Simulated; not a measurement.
Pa88+, 3 electrons, occupied as [He] 2s1. Method: scalar-relativistic Kohn-Sham, r2SCAN, spin-polarised, spherical densities, finite nucleus; open shells are filled with parallel spins first (spin-orbit coupling, left out, can overturn this in heavy ions); meta-GGA in the generalised Kohn-Sham scheme; Fermi nuclear charge, rms radius 5.6995 fm; computed with a radial shooting solver on a logarithmic mesh with Libxc functionals.

Radial electron density D(r) = 4 pi r^2 rho(r):

```
   r/bohr * D(r) (the largest magnitude, 116, reaches the edge; | marks zero)
0.0005514 |   *
0.0006069 |    *
0.0006627 |    *
0.0007295 |     *
0.0007966 |      *
0.0008769 |       *
0.0009653 |        *
 0.001054 |         *
  0.00116 |          *
 0.001277 |           *
 0.001395 |             *
 0.001535 |              *
 0.001676 |                *
 0.001845 |                  *
 0.002031 |                    *
 0.002218 |                       *
 0.002442 |                         *
 0.002688 |                            *
 0.002935 |                              *
  0.00323 |                                 *
 0.003528 |                                    *
 0.003883 |                                       *
 0.004274 |                                          *
 0.004668 |                                             *
 0.005138 |                                               *
  0.00561 |                                                  *
 0.006176 |                                                    *
 0.006798 |                                                     *
 0.007423 |                                                      *
 0.008171 |                                                      *
 0.008995 |                                                     *
 0.009822 |                                                    *
  0.01081 |                                                  *
  0.01181 |                                               *
    0.013 |                                            *
  0.01431 |                                       *
  0.01562 |                                   *
   0.0172 |                              *
  0.01893 |                          *
  0.02067 |                      *
  0.02275 |                  *
  0.02484 |               *
  0.02735 |            *
   0.0301 |           *
  0.03287 |          *
  0.03618 |         *
  0.03951 |         *
  0.04349 |         *
  0.04788 |         *
  0.05228 |        *
  0.05755 |       *
  0.06335 |      *
  0.06917 |     *
  0.07614 |   *
  0.08315 |  *
  0.09153 | *
   0.1007 |*
     0.11 |*
   0.1211 *
   0.1333 *
   0.1456 *
   0.1602 *
    0.175 *
   0.1926 *
```

D(r) has 1 maximum, at r = 0.00798 bohr.

Run time: the run behind this needed 0.06 s (wall time) on one thread (processor not recorded).
